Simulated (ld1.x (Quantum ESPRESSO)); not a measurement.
# Po (Z = 84): variants of one TM potential

Base potential:

- Element: polonium
- Generator: ld1.x (Quantum ESPRESSO) 7.5
- Type: norm-conserving Troullier–Martins (Kleinman–Bylander form)
- Functional: PBE
- Relativity: fully relativistic
- Frozen core: [Xe] 4f14 5d10
- Valence charge: 6
- Reference configuration: 6s2 6p4
- Partial waves: 6s (bound): rc 1.55 bohr; 6p (bound): rc 1.65 bohr; 6d channel at 0.4 Ry: rc 1.75 bohr
- Local potential: all-electron potential smoothed inside 1.55 bohr (lloc = -2)
- Core correction: none

Open shells are filled in proportion to 2j + 1 (rel_dist='average').

All-electron outer shells of the reference configuration (PBE, scalar-relativistic, ld1.x):

```
shell  level (eV)  outermost node (bohr)  outermost maximum (bohr)
   5p     -106.19                   0.47                      0.83
   5d      -33.23                   0.50                      0.99
   6s      -16.91                   0.96                      1.79
   6p       -5.62                   1.11                      2.30
```

Cutoffs, loose and tight: the cutoffs (Ry, on a coarse ladder) from which the occupation-weighted sum of valence levels, in a spherical-Bessel basis at the reference potential, stays within 10 and 1 mRy of its value at 400 Ry. They do not see the model core or the augmentation charge, which bear on the density cutoff. Test errors are all-electron minus pseudo excitation energies from the reference, over the configurations 6s2 6p3; 6s2 6p2; 6s2 6p1; 6s2 6p3.5; 6s2 6p0; 6s1 6p4; 6s1 6p5. A dash means not determined; rows that change the core or the reference have their own tests. The largest error is taken over the tests solved by every variant that gives reliable tests at all: 6s1 6p4; 6s1 6p5; 6s2 6p1; 6s2 6p2; 6s2 6p3; 6s2 6p3.5.

A true bound ghost makes a file unfit for plane-wave use even where its test errors are small: the radial tests pick states by their node count and pass the ghost by. Where a test does run into it, the solver fails or the error is huge.

| change | outcome | cutoff, loose | cutoff, tight | bound ghosts | largest test error (meV) |
| --- | --- | --- | --- | --- | --- |
| base | generated | 100 Ry | 160 Ry | d3/2, d5/2, s | +494 |
| wave 6d channel at 0.4 Ry: rc 1.75 bohr becomes 6d channel at 0.4 Ry: rc 2.64 bohr | generated | 100 Ry | 160 Ry | s | +494 |
| wave 6d channel at 0.4 Ry: rc 1.75 bohr becomes 6d channel at 0.86 Ry: rc 1.75 bohr | generated | 100 Ry | 160 Ry | d3/2, d5/2, s | +494 |
| all radii scaled by about 1.10 (s 1.70, p 1.82, d 1.92 bohr); local potential all-electron potential smoothed inside 1.70 bohr (lloc = -2) | generated | 35 Ry | 90 Ry | d3/2, d5/2 | +49 |
| local potential all-electron potential smoothed inside 1.54 bohr (lloc = -2) | generated | 100 Ry | 160 Ry | d3/2, d5/2, s | +494 |

What comes out with this change to the base: reference 6s2 6p3.5?

outcome: generated; cutoff, loose: 90 Ry; cutoff, tight: 160 Ry; bound ghosts: d3/2, d5/2, s; largest test error (meV): +1267.

What comes out with this change to the base: local potential the p channel?

outcome: generated, misses its reference levels by 2.06 eV; cutoff, loose: 80 Ry; cutoff, tight: 160 Ry; bound ghosts: s, d3/2, d5/2; largest test error (meV): +2305.

What comes out with this change to the base: core correction a·sin(br)/r model core inside 1.78 bohr?

outcome: generated; cutoff, loose: 100 Ry; cutoff, tight: 160 Ry; bound ghosts: d3/2, d5/2, s; largest test error (meV): +68.

Cost: 8 timed runs behind this needed 3.5 to 5.7 s of wall time each (median 3.9 s), on one thread (processor not recorded).
